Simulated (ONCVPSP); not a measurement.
## Which change was made? (Am, ONCV)

- Element: Am (Z = 95)
- Generator: ONCVPSP 4.0.1
- Type: optimised norm-conserving Vanderbilt (ONCV)
- Functional: PBE
- Relativity: scalar-relativistic
- Frozen core: [Xe] 4f14 5d10
- Valence charge: 17
- Reference configuration: 5f7 6s2 6p6 7s1 7p1
- Partial waves: 6s+7s: rc 2.30 bohr, ncon 4, nbas 8, qcut 6.4 1/bohr, 2 projectors; 6p+7p: rc 3.35 bohr, ncon 4, nbas 8, qcut 4.7 1/bohr, 2 projectors; d scattering state at 0.23 Ha: rc 2.50 bohr, ncon 3, nbas 7, qcut 4.4 1/bohr, 2 projectors, debl 1.7 Ha; 5f: rc 1.20 bohr, ncon 4, nbas 7, qcut 10 1/bohr, 2 projectors, debl 1.8 Ha
- Local potential: polynomial inside 0.85 bohr (lpopt 5, dvloc0 4 Ha)
- Core correction: polynomial model core, fcfact 0.55

In the d channel the program set the typed energies aside and used 0.050, 1.750 Ha.

Cutoffs, loose and tight: the cutoffs (Ha) at which the residual kinetic energy of the hardest occupied pseudo-wave falls to 1 and 0.1 mHa per electron. They do not see the model core or the augmentation charge, which bear on the density cutoff. Test errors are all-electron minus pseudo excitation energies from the reference, over the configurations 5f7 6s2 6p6 7s2 7p0; 5f7 6s2 6p6 7s1 7p0; 5f7 6s2 6p6 7s0 7p0; 5f7 6s2 6p6 7s0 7p1; variants that change the core or the reference have their own tests.

The base gives: outcome: generated, projector energies reset by the program; cutoff, loose: 86 Ha; cutoff, tight: 138 Ha; bound ghosts: s, p, d; GHOST(+) flags above zero: s; largest test error (meV): -9.2.

Problem. After one change the result is: outcome: generated, projector energies reset by the program; cutoff, loose: 40 Ha; cutoff, tight: 45 Ha; bound ghosts: s, p, d; GHOST(+) flags above zero: s, f; largest test error (meV): -9.0. Which change was it?
A. d: qcut 2.7
B. reference 5f6.5 6s2 6p6 6d0.5 7s2; waves 6p: rc 3.35 bohr, ncon 4, nbas 8, qcut 4.7 1/bohr, 2 projectors, debl 2.7 Ha; 6d: rc 2.50 bohr, ncon 3, nbas 7, qcut 4.4 1/bohr, 2 projectors, debl 1.7 Ha
C. f: rc 1.7
D. s: qcut 8; p: qcut 5.9; d: qcut 5.5; f: qcut 12.5

Solution. C. The others give: d: qcut 2.7 → outcome: generated, projector energies reset by the program; cutoff, loose: 86 Ha; cutoff, tight: 138 Ha; bound ghosts: s, p; GHOST(+) flags above zero: s, d; largest test error (meV): -9.2 | s: qcut 8; p: qcut 5.9; d: qcut 5.5; f: qcut 12.5 → outcome: failed: ERROR pspot: first pseudo wave function has node, program will stop | reference 5f6.5 6s2 6p6 6d0.5 7s2; waves 6p: rc 3.35 bohr, ncon 4, nbas 8, qcut 4.7 1/bohr, 2 projectors, debl 2.7 Ha; 6d: rc 2.50 bohr, ncon 3, nbas 7, qcut 4.4 1/bohr, 2 projectors, debl 1.7 Ha → outcome: generated, projector energies reset by the program; cutoff, loose: 91 Ha; cutoff, tight: 138 Ha; bound ghosts: s, p, d; GHOST(+) flags above zero: s; largest test error (meV): -31.

Cost: 5 timed runs behind this (1 unconverged or failed) lasted 0.39 to 9.4 s of wall time each (median 9.2 s), on one thread (processor not recorded).
